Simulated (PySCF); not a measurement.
Isomers of C3H11NSi2.

All values: CAM-B3LYP/def2-SVPD (PySCF) at PBE0-D3(BJ)/def2-SVP geometries, gas phase, one conformer each. Core orbitals are frozen in the response; Δα² is half the sum of the squared differences of the principal polarisabilities.

Task: Rank by HOMO–LUMO gap, highest first.
A. `[NH2:1][Si@H:2]1[CH2:3][CH2:4][CH2:5][SiH2:6]1` with H–N1–Si2–C3 72° and -148°, N1–Si2–C3–C4 80°, Si2–C3–C4–C5 55°, C3–C4–C5–Si6 -52°, C4–C5–Si6–Si2 23°
B. `[CH3:1][NH:2][SiH:3]1[CH2:4][SiH2:5][CH2:6]1` with C1–N2–Si3–C4 -165°
C. `[CH2:1]=[CH:2][CH2:3][SiH2:4][SiH2:5][NH2:6]` with C1–C2–C3–Si4 106°, C2–C3–Si4–Si5 171°, C3–Si4–Si5–N6 -58°, Si4–Si5–N6–H -56° and 166°
D. `[CH3:1][C@@H:2]1[CH2:3][SiH2:4][NH:5][SiH2:6]1` with C1–C2–C3–Si4 -164°, C2–C3–Si4–N5 29°, C3–Si4–N5–Si6 -9°, Si4–N5–Si6–C2 -10°
E. `[CH3:1][NH:2][SiH2:3]/[CH:4]=[CH:5]/[SiH3:6]` with C1–N2–Si3–C4 160°, N2–Si3–C4–C5 124°
F. `[SiH3:1][SiH2:2][NH:3][CH:4]1[CH2:5][CH2:6]1` with Si1–Si2–N3–C4 175°, Si2–N3–C4–C5 -138°

Result: D (9.62 eV), A (9.48 eV), F (9.36 eV), B (9.13 eV), C (8.98 eV), E (8.33 eV).

Task: Rank by mean static polarisability, lowest first.
A. `[CH3:1][NH:2][SiH:3]1[CH2:4][SiH2:5][CH2:6]1` with C1–N2–Si3–C4 -165°
B. `[CH3:1][Si@@H:2]1[CH2:3][CH2:4][SiH2:5][NH:6]1` with C1–Si2–C3–C4 -149°, Si2–C3–C4–Si5 36°, C3–C4–Si5–N6 -27°, C4–Si5–N6–Si2 7°
C. `[CH3:1][NH:2][CH:3]1[SiH2:4][CH2:5][SiH2:6]1` with C1–N2–C3–Si4 -173°, N2–C3–Si4–C5 144°, C3–Si4–C5–Si6 -20°, Si4–C5–Si6–C3 20°, N2–C3–Si6–C5 -144°
D. `[CH3:1][NH:2][SiH2:3]/[CH:4]=[CH:5]/[SiH3:6]` with C1–N2–Si3–C4 160°, N2–Si3–C4–C5 124°
E. `[SiH3:1][SiH2:2][NH:3][CH:4]1[CH2:5][CH2:6]1` with Si1–Si2–N3–C4 175°, Si2–N3–C4–C5 -138°
F. `[CH2:1]=[CH:2][CH2:3][SiH2:4][SiH2:5][NH2:6]` with C1–C2–C3–Si4 106°, C2–C3–Si4–Si5 171°, C3–Si4–Si5–N6 -58°, Si4–Si5–N6–H -56° and 166°

Result: B (13.72 Å³), A (14.10 Å³), C (14.43 Å³), E (14.95 Å³), D (15.36 Å³), F (15.66 Å³).

Task: Rank by HOMO energy, highest first.
A. `[CH3:1][NH:2][CH:3]1[SiH2:4][CH2:5][SiH2:6]1` with C1–N2–C3–Si4 -173°, N2–C3–Si4–C5 144°, C3–Si4–C5–Si6 -20°, Si4–C5–Si6–C3 20°, N2–C3–Si6–C5 -144°
B. `[SiH3:1][SiH2:2][NH:3][CH:4]1[CH2:5][CH2:6]1` with Si1–Si2–N3–C4 175°, Si2–N3–C4–C5 -138°
C. `[CH3:1][C@@H:2]1[CH2:3][SiH2:4][NH:5][SiH2:6]1` with C1–C2–C3–Si4 -164°, C2–C3–Si4–N5 29°, C3–Si4–N5–Si6 -9°, Si4–N5–Si6–C2 -10°
D. `[CH3:1][NH:2][SiH2:3]/[CH:4]=[CH:5]/[SiH3:6]` with C1–N2–Si3–C4 160°, N2–Si3–C4–C5 124°
E. `[CH3:1][Si@@H:2]1[CH2:3][CH2:4][SiH2:5][NH:6]1` with C1–Si2–C3–C4 -149°, Si2–C3–C4–Si5 36°, C3–C4–Si5–N6 -27°, C4–Si5–N6–Si2 7°
F. `[CH3:1][NH:2][SiH:3]1[CH2:4][SiH2:5][CH2:6]1` with C1–N2–Si3–C4 -165°

Result: A (-7.72 eV), F (-8.02 eV), D (-8.14 eV), B (-8.29 eV), E (-8.44 eV), C (-8.57 eV).

All values together:

| SMILES | μ (D) | HOMO (eV) | LUMO (eV) | α (Å³) | Δα (Å³) | ΔSCF removal energy (eV) |
| --- | --- | --- | --- | --- | --- | --- |
| CNC1[SiH2]C[SiH2]1 | 1.17 | -7.72 | 0.79 | 14.43 | 3.27 | 8.42 |
| N[Si@H]1CCC[SiH2]1 | 0.93 | -8.48 | 1.00 | 14.44 | 2.31 | 9.17 |
| C=CC[SiH2][SiH2]N | 1.52 | -8.20 | 0.78 | 15.66 | 6.77 | 8.88 |
| C[C@@H]1C[SiH2]N[SiH2]1 | 0.10 | -8.57 | 1.05 | 13.80 | 3.07 | 9.24 |
| CN[SiH]1C[SiH2]C1 | 1.28 | -8.02 | 1.11 | 14.10 | 3.92 | 8.69 |
| C[Si@@H]1CC[SiH2]N1 | 0.73 | -8.44 | 1.13 | 13.72 | 3.18 | 9.09 |
| C=CC[Si@H](N)[SiH3] | 1.25 | -8.36 | 0.98 | 15.39 | 4.63 | 9.05 |
| [SiH3][SiH2]NC1CC1 | 1.11 | -8.29 | 1.07 | 14.95 | 4.80 | 8.90 |
| CN[SiH2]/C=C/[SiH3] | 1.16 | -8.14 | 0.19 | 15.36 | 7.91 | 8.85 |

Conformers: `[CH3:1][NH:2][CH:3]1[SiH2:4][CH2:5][SiH2:6]1` with C1–N2–C3–Si4 -173°, N2–C3–Si4–C5 144°, C3–Si4–C5–Si6 -20°, Si4–C5–Si6–C3 20°, N2–C3–Si6–C5 -144°; `[NH2:1][Si@H:2]1[CH2:3][CH2:4][CH2:5][SiH2:6]1` with H–N1–Si2–C3 72° and -148°, N1–Si2–C3–C4 80°, Si2–C3–C4–C5 55°, C3–C4–C5–Si6 -52°, C4–C5–Si6–Si2 23°; `[CH2:1]=[CH:2][CH2:3][SiH2:4][SiH2:5][NH2:6]` with C1–C2–C3–Si4 106°, C2–C3–Si4–Si5 171°, C3–Si4–Si5–N6 -58°, Si4–Si5–N6–H -56° and 166°; `[CH3:1][C@@H:2]1[CH2:3][SiH2:4][NH:5][SiH2:6]1` with C1–C2–C3–Si4 -164°, C2–C3–Si4–N5 29°, C3–Si4–N5–Si6 -9°, Si4–N5–Si6–C2 -10°; `[CH3:1][NH:2][SiH:3]1[CH2:4][SiH2:5][CH2:6]1` with C1–N2–Si3–C4 -165°; `[CH3:1][Si@@H:2]1[CH2:3][CH2:4][SiH2:5][NH:6]1` with C1–Si2–C3–C4 -149°, Si2–C3–C4–Si5 36°, C3–C4–Si5–N6 -27°, C4–Si5–N6–Si2 7°; `[CH2:1]=[CH:2][CH2:3][Si@H:4]([NH2:5])[SiH3:6]` with C1–C2–C3–Si4 -110°, C2–C3–Si4–N5 53°, C3–Si4–N5–H 40° and -171°; `[SiH3:1][SiH2:2][NH:3][CH:4]1[CH2:5][CH2:6]1` with Si1–Si2–N3–C4 175°, Si2–N3–C4–C5 -138°; `[CH3:1][NH:2][SiH2:3]/[CH:4]=[CH:5]/[SiH3:6]` with C1–N2–Si3–C4 160°, N2–Si3–C4–C5 124°.

Task: By how much does the ΔSCF value exceed −ε(HOMO) over the species that have both?

Result: By 0.61 to 0.71 eV, 0.67 eV on average, over 9 species.

Cost: 9 timed runs behind this (TDDFT CAM-B3LYP/def2-SVPD; inputs of 17 atoms) needed 1.7 to 4.9 min of wall time each (median 2.3 min), on one thread of Arm Neoverse V1 (where recorded). Some hosts were shared with other jobs, which can slow a run.
